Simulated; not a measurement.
Values are calculated unless marked as measured or tabulated.
Species: the uranium ion U3+. Configuration: [Rn] 5f3.

Level of theory: scalar-relativistic Kohn-Sham, BLYP, spin-unpolarised, spherical densities, finite nucleus; Fermi nuclear charge, rms radius 5.8571 fm (a radial shooting solver on a logarithmic mesh with Libxc functionals).

Energy parts (hartree):
| part | energy |
|---|---|
| total | -27961.2931 |
| kinetic | 32837.9019 |
| electron-nucleus | -70661.5985 |
| Hartree | 10334.6426 |
| exchange-correlation | -472.2391 |

Orbitals (lengths in bohr, moments of r in powers of bohr):
| orbital | occ. | eigenvalue (hartree) | <r^2> |
|---|---|---|---|
| 1s | 2 | -4261.155 | 0.0002620 |
| 2s | 2 | -797.5267 | 0.003913 |
| 2p | 6 | -663.2704 | 0.003496 |
| 3s | 2 | -201.9894 | 0.02506 |
| 3p | 6 | -164.6953 | 0.02685 |
| 3d | 10 | -132.2053 | 0.02236 |
| 4s | 2 | -52.07605 | 0.1157 |
| 4p | 6 | -39.88567 | 0.1351 |
| 4d | 10 | -27.57545 | 0.1475 |
| 4f | 14 | -14.52565 | 0.1472 |
| 5s | 2 | -12.20987 | 0.4974 |
| 5p | 6 | -8.43906 | 0.6331 |
| 5d | 10 | -4.46122 | 0.8860 |
| 5f | 3 | -0.93800 | 2.438 |
| 6s | 2 | -2.57971 | 2.395 |
| 6p | 6 | -1.66520 | 3.574 |
| 6d | 0 | -0.81786 | 7.506 |
| 7s | 0 | -0.81061 | 12.00 |

The highest occupied level is 5f at -25.524 eV. For comparison, the ionisation energy in NIST's Atomic Spectra Database is 37 eV (measured). In exact Kohn-Sham theory the highest level is minus the ionisation energy, but local and semilocal functionals leave it too shallow, through self-interaction and a potential that decays too fast; potentials with the right tail come closer. The electron density at the nucleus is 6.769e+06 e/bohr^3 (large components only). Summed over all electrons, <r^2> = 52.25 bohr^2, which gives a Langevin (diamagnetic) susceptibility term of -41.4 x 10^-6 cm^3/mol. The density falls to 0.001 e/bohr^3 at r = 3.62 bohr.

Beside tabulated values, note that spin-unpolarised runs miss the spin-polarisation part of the exchange energy of open shells, and scalar-relativistic runs lack spin-orbit coupling.

Timing: the run behind this took 0.25 s of wall time on one thread (processor not recorded).
